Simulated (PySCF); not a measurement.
One averaged value for each set of equivalent atoms, one conformer, no solvent, relativity neglected. σ from GIAO-PBE0/pcSseg-1; GFN2-xTB geometry; PySCF.

Shifts are taken against calculated references (same method and geometry level): 1H and 13C vs TMS. Shifts are as computed. Against solution values, carbons near 30 ppm lie about +3 ppm off and those near 130 ppm about +5 ppm. Of 1211 compounds with measured shifts, 218 miss one by over three times the rms of a fit or turn the order of signals round; such compounds aren't used in these exercises. OH and NH positions are gas-phase values without hydrogen bonding to other molecules.

Question: Order these molecules by the shift of their most shielded carbon-bound hydrogen, lowest δ first.
A. C[C@H](F)C(=O)F
B. COc1nccpc1C
C. CO/C=P\n1cccc1
D. C=CC/N=C\C(=C)[SiH3]
E. C[SiH2][SiH2]P

Answer: E (0.24 ppm, hydrogen on a methyl carbon bonded to Si), A (1.75 ppm, hydrogen on a methyl carbon), B (2.75 ppm, hydrogen on a methyl carbon on an aromatic ring), C (3.94 ppm, hydrogen on a methyl carbon bonded to O), D (4.57 ppm, hydrogen on an allylic sp3 CH2 bonded to N).

Question: Order these molecules by the shift of their most deshielded carbon, lowest δ first.
A. CO/C=P\n1cccc1
B. C[C@H](F)C(=O)F
C. O=CCC(F)F
D. C[SiH2][SiH2]P
E. C[Si@@](F)([SiH3])N[SiH3]

Answer: D (-8.2 ppm, methyl carbon bonded to Si), E (8.1 ppm, methyl carbon bonded to Si), B (169.1 ppm, carbonyl carbon), A (184.0 ppm, carbon double-bonded to a heavier main-group atom), C (201.6 ppm, aldehyde carbonyl carbon).

Question: How many 13C and 1H signals does each give (equivalence by symmetry and fast rotation, but not about amide C–N or C=N bonds)? `CO/C=P\n1cccc1`, `C=CC/N=C\C(=C)[SiH3]`, `C[Si@@](F)([SiH3])N[SiH3]`, `COc1nccpc1C`, `C[C@H](F)C(=O)F`, `O=CCC(F)F`, `C[SiH2][SiH2]P`

Answer: CO/C=P\n1cccc1: 4 C, 4 H; C=CC/N=C\C(=C)[SiH3]: 6 C, 8 H; C[Si@@](F)([SiH3])N[SiH3]: 1 C, 4 H; COc1nccpc1C: 6 C, 4 H; C[C@H](F)C(=O)F: 3 C, 2 H; O=CCC(F)F: 3 C, 3 H; C[SiH2][SiH2]P: 1 C, 4 H.

Time and hardware: 7 timed runs behind this (PBE0/pcSseg-1 NMR shielding; inputs of 10 to 19 atoms) took 9 to 86 s of wall time each (median 38 s), on one thread of various Arm Neoverse and Intel Xeon processors (where recorded). Some hosts were shared, so the times are rough.
